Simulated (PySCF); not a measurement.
Isomers of C3H8AlNO, mass 101.042 u with the commonest isotopes. Method: PBE0-D3(BJ)/def2-SVP geometry optimisation, gas phase in PySCF 2.14.0. One conformer each, none proved a minimum here; rigid rotors.

Problem. Order these by rotational constant C, smallest first.
A. `[H]/N=[C]1\C[O+](C)[AlH2-]1`
B. `[OH:1][CH2:2][CH2:3][C:4]#[N+:5][AlH3-:6]` with H–O1–C2–C3 -85°, O1–C2–C3–C4 56°
C. `[CH3:1][C:2]#[N+:3][AlH2-:4][O:5][CH3:6]` with N3–Al4–O5–C6 -86°

Solution. C (1029 MHz), B (1235 MHz), A (1558 MHz).

Problem. Order these by out-of-plane moment Σ m c² = (Ia + Ib − Ic)/2, smallest first.
A. `[OH:1][CH2:2][CH2:3][C:4]#[N+:5][AlH3-:6]` with H–O1–C2–C3 -85°, O1–C2–C3–C4 56°
B. `[CH3:1][C:2]#[N+:3][AlH2-:4][O:5][CH3:6]` with N3–Al4–O5–C6 -86°
C. `N(=[C]1\[AlH2-][O+](C1)C)/[H]`

Solution. C (7.11 u·Å²), B (11.17 u·Å²), A (12.76 u·Å²).

Problem. Order these by radius of gyration √(Σ m r²/M), smallest first.
A. `[H]/N=[C]1\C[O+](C)[AlH2-]1`
B. `[OH:1][CH2:2][CH2:3][C:4]#[N+:5][AlH3-:6]` with H–O1–C2–C3 -85°, O1–C2–C3–C4 56°
C. `[CH3:1][C:2]#[N+:3][AlH2-:4][O:5][CH3:6]` with N3–Al4–O5–C6 -86°

Solution. A (1.811 Å), B (2.044 Å), C (2.229 Å).

```csv
SMILES,point group,Ia (u·Å²),Ib (u·Å²),Ic (u·Å²),κ,μa (D),μb (D),μc (D)
[H]/N=[C]1\C[O+](C)[AlH2-]1,Cs,114.35,224.19,324.32,-0.51,4.27,4.10,0.01
CC#[N+][AlH2-][O]C,C1,94.54,418.86,491.05,-0.92,7.87,3.14,0.50
OCCC#[N+][AlH3-],C1,101.47,333.33,409.27,-0.85,5.69,2.99,0.85
```

Run times: 3 timed runs behind this (PBE0-D3(BJ)/def2-SVP geometry optimisation; inputs of 14 atoms) took 48 s to 3.8 min of wall time each, on one thread of Arm Neoverse V2 (where recorded). Some hosts were shared with other jobs.
